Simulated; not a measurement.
Born–Oppenheimer molecular dynamics of F₃GeHO (6 atoms, charge 0, multiplicity 1). It starts from a relaxed structure.

Computed with RKS PBE-D4/def2-SVP.

```
ensemble        : NVT, Langevin thermostat
time step       : 0.5 fs
steps asked     : 100
set temperature : 2000 K
friction        : 0.01 /fs
seed            : 216577
```

Frames 2.5 fs apart, positions in Å, forces in eV/Å.

Velocities at 20 fs (Å/ps):

```
Ge 3.64 2.19 -5.77
O -2.68 8.59 -11.21
H 3.79 37.56 82.33
F -8.56 -14.17 -0.71
F 5.65 -3.07 1.62
F 6.96 -1.17 7.36
```

```xyz
6
Properties=species:S:1:pos:R:3:forces:R:3 time_fs=20 energy_less_start_eV=0.566 T=1559
Ge 0.037 0.047 -0.056 0.02 -0.69 3.01
O -0.127 0.023 1.783 1.27 -0.13 -1.59
H -0.889 0.361 2.282 -0.31 0.32 -0.59
F 1.733 -0.287 -0.477 -1.37 0.88 0.18
F -0.908 1.404 -0.624 0.64 -0.36 -0.34
F -0.693 -1.464 -0.449 -0.25 -0.03 -0.68
6
Properties=species:S:1:pos:R:3:forces:R:3 time_fs=22.5 energy_less_start_eV=0.867 T=987
Ge 0.043 0.052 -0.070 -0.31 -0.86 3.51
O -0.133 0.045 1.760 -0.91 0.87 0.73
H -0.864 0.430 2.430 2.03 -0.83 -2.88
F 1.710 -0.322 -0.478 -0.80 0.88 0.03
F -0.890 1.397 -0.623 0.35 0.10 -0.65
F -0.681 -1.467 -0.427 -0.36 -0.16 -0.74
6
Properties=species:S:1:pos:R:3:forces:R:3 time_fs=25 energy_less_start_eV=0.782 T=928
Ge 0.047 0.053 -0.078 -0.48 -1.19 3.91
O -0.139 0.073 1.745 0.75 -0.11 -0.79
H -0.743 0.462 2.430 0.35 0.05 -1.48
F 1.691 -0.357 -0.479 -0.37 0.87 -0.08
F -0.868 1.392 -0.627 0.12 0.46 -0.85
F -0.679 -1.472 -0.412 -0.37 -0.08 -0.71
6
Properties=species:S:1:pos:R:3:forces:R:3 time_fs=27.5 energy_less_start_eV=0.928 T=682
Ge 0.051 0.053 -0.079 -0.44 -1.64 3.87
O -0.140 0.098 1.727 4.23 -2.99 -5.09
H -0.641 0.502 2.343 -3.23 2.91 2.99
F 1.675 -0.391 -0.486 -0.10 0.87 -0.14
F -0.846 1.381 -0.642 -0.09 0.78 -0.99
F -0.680 -1.478 -0.401 -0.37 0.06 -0.64
6
Properties=species:S:1:pos:R:3:forces:R:3 time_fs=30 energy_less_start_eV=0.669 T=700
Ge 0.051 0.053 -0.078 -0.23 -1.95 3.23
O -0.133 0.119 1.696 0.32 0.17 0.32
H -0.673 0.650 2.346 0.57 -0.29 -1.55
F 1.666 -0.406 -0.491 0.06 0.84 -0.20
F -0.830 1.371 -0.655 -0.35 1.15 -1.19
F -0.681 -1.481 -0.393 -0.38 0.09 -0.62
6
Properties=species:S:1:pos:R:3:forces:R:3 time_fs=32.5 energy_less_start_eV=0.670 T=632
Ge 0.050 0.052 -0.075 0.03 -2.08 2.29
O -0.122 0.140 1.667 -0.75 1.35 2.12
H -0.685 0.768 2.285 1.49 -1.44 -2.36
F 1.664 -0.409 -0.501 0.04 0.82 -0.20
F -0.821 1.367 -0.663 -0.44 1.26 -1.27
F -0.685 -1.481 -0.392 -0.38 0.09 -0.59
6
Properties=species:S:1:pos:R:3:forces:R:3 time_fs=35 energy_less_start_eV=0.454 T=872
Ge 0.051 0.049 -0.068 0.58 -2.23 1.06
O -0.104 0.162 1.642 1.21 -1.01 0.57
H -0.606 0.824 2.097 -0.73 1.14 0.26
F 1.669 -0.416 -0.513 -0.22 0.88 -0.13
F -0.813 1.365 -0.673 -0.41 1.19 -1.20
F -0.687 -1.480 -0.389 -0.42 0.04 -0.56
6
Properties=species:S:1:pos:R:3:forces:R:3 time_fs=37.5 energy_less_start_eV=0.389 T=980
Ge 0.052 0.044 -0.063 0.81 -2.01 -0.39
O -0.084 0.181 1.624 0.82 -0.61 1.59
H -0.567 0.941 1.924 -0.63 1.09 0.40
F 1.673 -0.420 -0.525 -0.35 0.89 -0.13
F -0.811 1.372 -0.689 -0.14 0.73 -0.91
F -0.685 -1.481 -0.381 -0.50 -0.09 -0.57
6
Properties=species:S:1:pos:R:3:forces:R:3 time_fs=40 energy_less_start_eV=0.536 T=899
Ge 0.057 0.035 -0.061 0.58 -1.25 -1.50
O -0.064 0.199 1.610 -1.53 3.44 3.08
H -0.580 1.113 1.778 1.51 -2.65 -0.23
F 1.674 -0.416 -0.532 -0.23 0.82 -0.21
F -0.822 1.387 -0.702 0.30 -0.01 -0.51
F -0.681 -1.481 -0.372 -0.64 -0.36 -0.62
6
Properties=species:S:1:pos:R:3:forces:R:3 time_fs=42.5 energy_less_start_eV=0.518 T=775
Ge 0.059 0.024 -0.060 0.48 -0.55 -1.87
O -0.054 0.225 1.608 -1.18 3.06 2.36
H -0.532 1.148 1.632 0.99 -1.93 0.62
F 1.673 -0.409 -0.543 -0.11 0.76 -0.27
F -0.833 1.400 -0.716 0.66 -0.61 -0.16
F -0.671 -1.482 -0.362 -0.84 -0.74 -0.69
6
Properties=species:S:1:pos:R:3:forces:R:3 time_fs=45 energy_less_start_eV=0.566 T=570
Ge 0.063 0.014 -0.062 0.30 -0.10 -1.68
O -0.052 0.258 1.618 1.02 -1.22 1.46
H -0.472 1.088 1.535 -1.36 2.65 1.04
F 1.672 -0.400 -0.555 -0.01 0.70 -0.29
F -0.843 1.408 -0.734 0.96 -1.10 0.16
F -0.670 -1.485 -0.352 -0.92 -0.92 -0.69
6
Properties=species:S:1:pos:R:3:forces:R:3 time_fs=47.5 energy_less_start_eV=0.503 T=668
Ge 0.065 0.001 -0.064 -0.24 0.55 -0.97
O -0.055 0.285 1.632 0.18 0.39 0.56
H -0.496 1.137 1.489 -0.49 0.92 1.13
F 1.663 -0.391 -0.566 0.34 0.56 -0.39
F -0.848 1.411 -0.750 1.13 -1.41 0.33
F -0.675 -1.493 -0.344 -0.93 -1.00 -0.67
```

Of the whole run (50 fs, mean temperature of the second half 744 K): The mean temperature of the second half is 63 % below the set value. A run of 0.05 ps of so small a system gives no equilibrium averages.

Run time: 3.9 min on 1 thread of Arm Neoverse V1, on a shared host, peak memory 0.12 GiB.
